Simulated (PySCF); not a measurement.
BCl, charge +1, doublet, at a GFN2-xTB geometry (the spin is typed, not shown lowest).

The PySCF input:
```python
from pyscf import gto, scf, dft

mol = gto.M(
    atom='''
B    -0.000000   -0.000000   -1.165988
Cl    0.000000    0.000000    0.342938
''',
    basis='def2-tzvp',
    charge=1,
    spin=1,
    verbose=4,
)

mf = dft.UKS(mol)
mf.xc = 'o3lyp'
mf.kernel()
mf.analyze()
```

Q: What is the computed HOMO energy (O3LYP/def2-TZVP in PySCF)?

A: -16.39 eV

Q: Give the <S^2> at the level O3LYP/def2-TZVP.

A: 0.756

These values belong to the state on which the SCF converged, which isn't shown to be the lowest.
